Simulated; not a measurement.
Species: Rb4+. Configuration: [Ar] 3d10 4p3 4d2 (not the ground configuration).

All-electron calculation, scalar-relativistic Kohn-Sham, PBE, spin-polarised, spherical densities, finite nucleus; open shells are filled with parallel spins first (spin-orbit coupling, left out, can overturn this in heavy ions); Fermi nuclear charge, rms radius 4.2036 fm. Program: a radial shooting solver on a logarithmic mesh with Libxc functionals.

Energy parts (Ry):
| part | energy |
|---|---|
| total | -5947.16577 |
| kinetic | 6091.08613 |
| electron-nucleus | -14191.58661 |
| Hartree | 2351.34345 |
| exchange-correlation | -198.00873 |

Orbitals (lengths in bohr, moments of r in powers of bohr; <r^-3> diverges for s and p1/2; r(90%) holds 90 % of the orbital's charge):
orbital  occ.  eigenvalue (Ry)  r(90%)       <r^4>      <r>  <r^-3>
1s up       1        -1109.629  0.0721  0.00001234  0.04029       -
1s down     1        -1109.602  0.0721  0.00001234  0.04029       -
2s up       1        -152.1266   0.275    0.002399   0.1778       -
2s down     1        -152.0945   0.275    0.002398   0.1778       -
2p up       3        -135.3903   0.253    0.001731   0.1551    1645
2p down     3        -135.3519   0.253    0.001730   0.1551    1645
3s up       1        -26.37907   0.757      0.1401   0.5099       -
3s down     1        -26.32766   0.756      0.1391   0.5095       -
3p up       3        -21.00367   0.787      0.1632   0.5176   250.1
3p down     3        -20.94581   0.785      0.1611   0.5169   250.3
3d up       5        -12.10543   0.848      0.2265   0.5220   31.13
3d down     5        -12.03432   0.841      0.2172   0.5192   31.29
4p up       3         -4.93479    2.15       9.076    1.475   34.54
4p down     0         -4.44584    2.12       8.727    1.453   36.72
4d up       2         -2.96457    2.77       24.67    1.859   3.208

The highest occupied level is 4d up at -40.335 eV. The configuration is held as typed, so some empty levels lie below it. The electron density at the nucleus is 5.569e+04 e/bohr^3 (large components only).

Timing: the calculation behind this took 0.16 s of wall time on one thread (processor not recorded).
